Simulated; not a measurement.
Molecule: BH3, charge 0, multiplicity 3. 
Structure (B3LYP-D3(BJ)/def2-TZVP minimum search):
```xyz
4

B      0.1196     0.2044     0.0574
H     -1.0397    -0.3250     0.1663
H     -0.1876    -0.9329     0.5557
H      0.6295     0.2360    -1.0091
```
Charge 0, spin multiplicity 3.

Basis-set convergence of Hartree-Fock and CCSD correlation energies (hartree) with the program. Frozen core in correlated methods unless marked; unrestricted references for open shells; no spin-orbit coupling. Non-relativistic.

```tsv
basis	functions	E(HF)	E(corr, CCSD)
def2-SVP	29	-26.24014	-0.10550
def2-TZVPP	73	-26.27047	-0.12384
def2-QZVPP	147	___	___
```

### Question
What belongs in the gaps?

### Answer

- def2-QZVPP, E(HF): -26.27212
- def2-QZVPP, E(corr, CCSD): -0.12834
